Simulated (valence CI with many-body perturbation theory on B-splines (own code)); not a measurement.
The numbers below are computed, except where a source is named.
## Rf82+: magnetic and hyperfine properties of the levels

Level of theory: configuration interaction combined with many-body perturbation theory (CI+MBPT): four valence electrons over a frozen Dirac-Fock core [Ar], radial functions for each j: 9 s, 9 p, 10 d, 8 f, 5 g, 3 h, 1 i, with the one-electron correlation potential Σ1 (screened to all orders), the two-electron term Σ2, the three-electron term Σ3, Breit, model QED; selected single and double excitations, second order for the rest (own B-spline code, finite nucleus).

No measured spectrum was set against this ion. As an estimate, large intervals hold to a few tenths of a per cent, small ones and those within an open d or f shell to about a per cent. The list stops below the first excitations out of the core. Only levels of the ground parity were solved; by the run's estimate the other parity begins above the list, which can be wrong where configurations are misplaced.

A/g_I is the dipole constant over the nuclear g factor μ/I (μ in nuclear magnetons, uniformly magnetised nucleus), B/Q the quadrupole constant per barn. Both hold the static response of the core; the bare values leave it out. Large factors of s and p1/2 electrons are usually good to 5 to 10 %; those of open d and f shells near neutrality can be off by tens of per cent, and small factors of p3/2, d and f electrons come from cancelling terms and can be off by a factor of two or in sign, in half-filled shells by more. B is blank for J = 1/2, where it vanishes, and for nearly pure S terms. Energies count from the lowest level. Levels with J = 0 are left out.

Levels are named by their leading jj configuration (3d3/2^4 stands for four electrons in 3d with j = 3/2), which in mixed levels can hold well under half, so a name can repeat and another be missing.

```json
{"Level": "(3d3/2^3 3d5/2) J=1", "E (eV)": "344.99", "g": "1.477", "A/g_I (MHz)": "-47000", "A/g_I bare": "-41400", "B/Q (MHz/b)": "55100", "B/Q bare": "54700"}
{"Level": "(3d3/2^3 3d5/2) J=4", "E (eV)": "359.98", "g": "1.029", "A/g_I (MHz)": "220000", "A/g_I bare": "222000", "B/Q (MHz/b)": "-1110", "B/Q bare": "-3130"}
{"Level": "(3d3/2^3 3d5/2) J=2", "E (eV)": "369.42", "g": "1.146", "A/g_I (MHz)": "150000", "A/g_I bare": "153000", "B/Q (MHz/b)": "266000", "B/Q bare": "267000"}
{"Level": "(3d3/2^3 3d5/2) J=3", "E (eV)": "373.64", "g": "1.066", "A/g_I (MHz)": "200000", "A/g_I bare": "202000", "B/Q (MHz/b)": "211000", "B/Q bare": "211000"}
```

Cost: the calculation behind this took 74 s (wall time) on one thread of AMD EPYC 7R43 (Zen 3). The host was shared with other jobs.
